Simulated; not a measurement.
Q: Species: Mt8+. Configuration: [Rn] 5f14 6d(3/2: 1, 5/2: 0). Method: Dirac Kohn-Sham, BLYP, spin-unpolarised, spherical densities, finite nucleus; Fermi nuclear charge, rms radius 6.02 fm (estimated from 0.836 A^(1/3) + 0.57 fm); computed with a radial shooting solver on a logarithmic mesh with Libxc functionals.

Spin-orbit splittings of the eigenvalues, e(l+1/2) - e(l-1/2), with zeta = 2 splitting/(2l+1) and mean radii in bohr:

| shell | occ. | splitting (eV) | zeta (eV) | <r> j=l-1/2 | <r> j=l+1/2 |
|---|---|---|---|---|---|
| 2p | 6 | 9298 | 6199 | 0.03319 | 0.04605 |
| 3p | 6 | 2234 | 1489 | 0.1038 | 0.1267 |
| 3d | 10 | 394.9 | 158.0 | 0.1082 | 0.1145 |
| 4p | 6 | 629.1 | 419.4 | 0.2364 | 0.2786 |
| 4d | 10 | 104.6 | 41.83 | 0.2703 | 0.2818 |
| 4f | 14 | 30.40 | 8.687 | 0.2615 | 0.2668 |
| 5p | 6 | 176.0 | 117.4 | 0.4882 | 0.5727 |
| 5d | 10 | 25.33 | 10.13 | 0.6101 | 0.6363 |
| 5f | 14 | ? | ? | 0.7575 | 0.7750 |
| 6p | 6 | 36.45 | 24.30 | 1.056 | 1.253 |
| 6d | 1 | 3.940 | 1.576 | 1.494 | 1.554 |

Estimate the 5f splitting.

A: 5.017 eV (zeta = 1.433 eV).

Timing: the run behind this took 0.22 s (wall time) on one thread (processor not recorded).
